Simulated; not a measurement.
Two members of one family (Series [Cr(III)(acac)2X2]) that differ in charge, which shifts all levels, computed with an electronic-structure code in the gas phase. HOMO and LUMO are taken over both spins. Levels of anions in sets without diffuse functions are rough. Names give formal oxidation states. The structures are stationary points that may keep the symmetry of their start. Remarks come from the PBE and PBE0 runs and from stability tests at other levels; not every state was tested.

First: trans-[Cr(NCS)2(acac)2]- (quartet, charge -1, PBE-D4/def2-SVP geometry).

```xyz
35

Cr    0.000    0.002    0.004
N     0.068    0.247    1.951
C     0.121    0.382    3.139
S     0.192    0.567    4.749
N    -0.069   -0.245   -1.945
C    -0.119   -0.394   -3.130
S    -0.185   -0.598   -4.739
O     0.744    1.812   -0.250
C     0.082    2.896   -0.364
C     0.928    4.141   -0.544
C    -1.327    3.007   -0.332
C    -2.202    1.910   -0.165
C    -3.700    2.142   -0.148
O    -1.848    0.693   -0.021
H     0.322    5.059   -0.657
H     1.604    4.250    0.329
H     1.575    4.014   -1.437
H    -1.768    4.007   -0.444
H    -3.971    3.209   -0.263
H    -4.117    1.756    0.804
H    -4.167    1.554   -0.965
O    -0.744   -1.808    0.258
C    -0.083   -2.893    0.368
C    -0.929   -4.137    0.554
C     1.326   -3.004    0.329
C     2.202   -1.907    0.162
C     3.698   -2.141    0.133
O     1.848   -0.690    0.026
H    -0.323   -5.058    0.642
H    -1.554   -4.018    1.462
H    -1.624   -4.234   -0.305
H     1.767   -4.004    0.436
H     3.970   -3.204    0.272
H     4.177   -1.531    0.927
H     4.104   -1.782   -0.835
```

| level | HOMO (eV) | LUMO (eV) | gap (eV) |
| --- | --- | --- | --- |
| PBE-D4/def2-SVP | -1.18 | 0.15 | 1.34 |
| r2SCAN-D4/def2-TZVP | -1.84 | 0.19 | 2.04 |
| B3LYP-D4/6-31G | -2.48 | 0.89 | 3.37 |
| PBE0-D4/def2-SVP | -2.67 | 1.06 | 3.73 |
| PBE0-D4/def2-TZVP | -2.90 | 0.92 | 3.82 |

Metal–donor distances: 2 × N 1.96 Å, 4 × O 1.97 Å. Remarks: spin-contaminated (⟨S²⟩ up to 1.75) (doublet).

Second: trans-[Cr(NH3)2(acac)2]+ (quartet, charge 1, PBE-D4/def2-SVP geometry).

Cartesian coordinates in Å:
```
Cr 0.0006 0.0001 0.0008
N -1.4699 -0.1342 -1.4854
H -2.3457 0.3448 -1.2259
H -1.6995 -1.1206 -1.6760
H -1.1332 0.2873 -2.3626
N 1.4716 0.1355 1.4864
H 2.3458 -0.3471 1.2301
H 1.1336 -0.2813 2.3666
H 1.7038 1.1217 1.6722
O 1.3385 0.4334 -1.3464
C 2.2477 -0.3412 -1.8367
C 3.2303 0.3222 -2.7622
C 2.3425 -1.7246 -1.5594
C 1.3926 -2.4420 -0.7973
C 1.4959 -3.9360 -0.6566
O 0.3895 -1.8976 -0.1928
H 3.9770 -0.3815 -3.1691
H 2.6820 0.8019 -3.5998
H 3.7496 1.1430 -2.2251
H 3.1573 -2.2892 -2.0299
H 2.3616 -4.3582 -1.1978
H 0.5630 -4.4065 -1.0318
H 1.5658 -4.2032 0.4181
O -1.3366 -0.4331 1.3474
C -2.2484 0.3410 1.8360
C -3.2287 -0.3229 2.7623
C -2.3442 1.7233 1.5558
C -1.3940 2.4417 0.7959
C -1.4986 3.9354 0.6550
O -0.3892 1.8985 0.1951
H -3.9917 0.3758 3.1495
H -3.7276 -1.1630 2.2359
H -2.6812 -0.7768 3.6150
H -3.1613 2.2864 2.0246
H -2.3699 4.3555 1.1894
H -1.5593 4.2037 -0.4197
H -0.5697 4.4076 1.0386
```

**Question.** What does the change do? Estimate second minus first.

**Answer.** 
| level | Δ HOMO (eV) | Δ LUMO (eV) | Δ gap (eV) |
| --- | --- | --- | --- |
| PBE-D4/def2-SVP | -6.94 | -6.61 | 0.34 |
| r2SCAN-D4/def2-TZVP | -6.78 | -6.35 | 0.43 |
| B3LYP-D4/6-31G | -6.86 | -6.25 | 0.61 |
| PBE0-D4/def2-SVP | -7.14 | -6.40 | 0.74 |
| PBE0-D4/def2-TZVP | -6.91 | -6.26 | 0.65 |

Metal–donor distances: 2 × N 2.09 Å, 4 × O 1.95 Å. Remarks: spin-contaminated (⟨S²⟩ up to 1.72) (doublet).

Wall-clock times with 35 to 37 atoms in the input: B3LYP-D4/6-31G single point (2 runs), 3.4 to 3.9 s each; PBE-D4/def2-SVP single point (2 runs), 4.1 to 4.3 s each; PBE0-D4/def2-SVP single point (2 runs), 4.5 to 4.6 s each; r2SCAN-D4/def2-TZVP single point (2 runs), 6 to 7 s each; PBE0-D4/def2-TZVP single point (2 runs), 4.6 to 8.5 s each; PBE-D4/def2-SVP relaxation (2 runs), 24 to 31 s each. They ran on one NVIDIA H100 GPU, with 2 to 4 threads of AMD EPYC 7R13. Launch command of the longest: `dft run in.yaml --threads 2 --pin off --events-out ev --progress --plain --max-ram 22528MiB --backend cuda --devices 0, --max-vram 18GiB`. This isn't a like-for-like benchmark. The hosts and some GPUs were shared, and the program was a development build.
